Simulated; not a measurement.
Values are calculated unless marked as measured or tabulated.
Problem. Ra35+, configuration [Kr] 4d10 4f7. Level of theory: Dirac Kohn-Sham, exchange-only PBE, spin-unpolarised, spherical densities, finite nucleus; open shells fill j = l - 1/2 first; Fermi nuclear charge, rms radius 5.7211 fm (a radial shooting solver on a logarithmic mesh with Libxc functionals).

Spin-orbit splittings of the eigenvalues, e(l+1/2) - e(l-1/2), with zeta = 2 splitting/(2l+1) and mean radii in bohr:

| shell | occ. | splitting (eV) | zeta (eV) | <r> j=l-1/2 | <r> j=l+1/2 |
|---|---|---|---|---|---|
| 2p | 6 | 3076 | 2051 | 0.04920 | 0.05888 |
| 3p | 6 | 705.2 | 470.1 | 0.1476 | 0.1648 |
| 3d | 10 | ? | ? | 0.1425 | 0.1476 |
| 4p | 6 | 197.8 | 131.9 | 0.3299 | 0.3601 |
| 4d | 10 | 38.89 | 15.56 | 0.3527 | 0.3613 |
| 4f | 7 | 10.83 | 3.094 | 0.3383 | 0.3421 |
| 5p | 0 | 70.92 | 47.28 | 0.6219 | 0.6632 |

Estimate the 3d splitting.

Solution. 146.5 eV (zeta = 58.59 eV).

Run time: the calculation behind this took 0.1 s (wall time) on one thread (processor not recorded).
